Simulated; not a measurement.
```yaml
crystal:
  periodic: [true, true, true]
  atoms:
    - {symbol: C, position_ang: [0.265415, -1.514388, 0.415320]}
    - {symbol: C, position_ang: [0.368775, -0.223882, 0.705922]}
    - {symbol: Ge, position_ang: [-0.278102, 1.089295, -0.510918]}
    - {symbol: F, position_ang: [-0.950626, 0.354930, -1.906096]}
    - {symbol: F, position_ang: [0.919581, 2.174620, -1.076475]}
    - {symbol: F, position_ang: [-1.502559, 2.099593, 0.131175]}
    - {symbol: H, position_ang: [0.629283, -2.274925, 1.099329]}
    - {symbol: H, position_ang: [-0.182388, -1.864705, -0.508788]}
    - {symbol: H, position_ang: [0.819022, 0.113161, 1.633632]}
basis:
  gaussian: {orbitals: aug-pcseg-2, nuclear_model: gaussian, point_charges: [{charge: 0.50, position_ang: [3.884, 0.252, 0.919]}]}
magnetization: {spin_polarized: true, initial_magnetization: 2}
hamiltonian: {xc: {name: wB97X}}
```

```sh
$ dft run in.yaml --threads 4 --pin off --events-out ev --progress --plain --max-ram 10444MiB
```

Output, abridged:

```
Error: YAML parse error: error: line 2 column 3: crystal: missing field `lattice` (a structure is typed as `lattice` and `atoms`, a molecule's as `atoms` in Å alone, or read from a run's directory, `checkpoint`)
 --> <input>:2:3
1 | crystal:
2 |   periodic: [true, true, true]
3 |   atoms:
4 |     - {symbol: C, position_ang: [0.265415, -1.514388, 0.415320]}
```

In this input the molecule is marked periodic without a cell. The input was rejected before any iteration.
